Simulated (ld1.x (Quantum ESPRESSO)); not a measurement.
## What one change does to a pseudopotential (Fm (Z = 100), TM)

* Element: Fm (Z = 100)
* Generator: ld1.x (Quantum ESPRESSO) 7.5
* Type: norm-conserving Troullier–Martins (Kleinman–Bylander form)
* Functional: revPBE
* Relativity: fully relativistic
* Frozen core: [Rn]
* Valence charge: 14
* Reference configuration: 5f12 6d0 7s2 7p0
* Partial waves: 7s (bound): rc 3.35 bohr; 7p (bound, empty): rc 3.30 bohr; 6d (bound, empty): rc 3.50 bohr; 5f (bound): rc 1.15 bohr
* Local potential: all-electron potential smoothed inside 3.20 bohr (lloc = -1)
* Core correction: a·sin(br)/r model core, default radius (core density twice the valence density)

Open shells are filled in proportion to 2j + 1 (rel_dist='average').

Change: all radii but the core radius scaled by about 1.28 (s 4.30, p 4.22, d 4.48, f 1.48 bohr); local potential all-electron potential smoothed inside 4.10 bohr (lloc = -1).

Cutoffs: the cutoffs (Ry, on a coarse ladder) from which the occupation-weighted sum of valence levels, in a spherical-Bessel basis at the reference potential, stays within 10 and 1 mRy of its value at 400 Ry; they do not see the model core or the augmentation charge, which bear on the density cutoff. Errors are all-electron minus pseudo energies relative to the spin-unpolarised reference configuration.

Task: What does the change do?

Result: The potential gets softer (180 Ry and 260 Ry → 140 Ry and 230 Ry); the number of tests that count goes from 6 to 5; of the 5 tests that both files solve, the error grows in 5 and shrinks in 0 by more than 15 % and 0.3 meV (median size 18.8 → 133.4 meV); neither file shows a bound ghost at the reference potential, the only one tested. A larger radius leaves more room for a smooth pseudo-wave, so fewer plane waves are needed. More of the atom is replaced by a form fitted at one configuration, so other configurations suffer.

| quantity | base | changed |
| --- | --- | --- |
| cutoff, loose | 180 Ry | 140 Ry |
| cutoff, tight | 260 Ry | 230 Ry |
| loose cutoff by channel (10 mRy a level) | s 6 Ry, f 160 Ry | s 6 Ry, f 120 Ry |
| bound ghosts | none | none |
| tests counted (converged, no solver errors) | 6 of 7 | 5 of 7 |
| error for 5f12 6d0 7s1 7p0, meV [ΔE 6.65 eV] | -9.8 | -22 |
| error for 5f11 6d0 7s0 7p0, meV [ΔE 45.91 eV] | -1247 | -2229 |
| error for 5f12 6d1 7s0 7p0, meV [ΔE 9.99 eV] | -19 | -26 |
| error for 5f13 6d0 7s0 7p0, meV [ΔE 6.44 eV] | -553 | -756 |
| error for 5f12 6d0 7s0 7p2, meV [ΔE 6.80 eV] | -16 | -133 |

Base: Tests not counted: 5f12 6d0 7s0 7p0 (solver errors, printed error -91 meV). These tests converged, but a pseudo level misses the all-electron one widely, so the file describes the atom poorly there or has found another state: 5f10 6d0 7s0 7p0: 5f by 5.1 eV (a node warning on the way). Changed file: Tests not counted: 5f12 6d0 7s0 7p0 (solver errors, printed error -180 meV); 5f10 6d0 7s0 7p0 (solver errors, printed error -7.5 eV). These tests converged, but a pseudo level misses the all-electron one widely, so the file describes the atom poorly there or has found another state: 5f11 6d0 7s0 7p0: 5f by 3.7 eV (a node warning on the way); 5f13 6d0 7s0 7p0: 5f by 1.2 eV.

Time and hardware: two timed runs behind this took 3.9 s of wall time each, on one thread (processor not recorded).
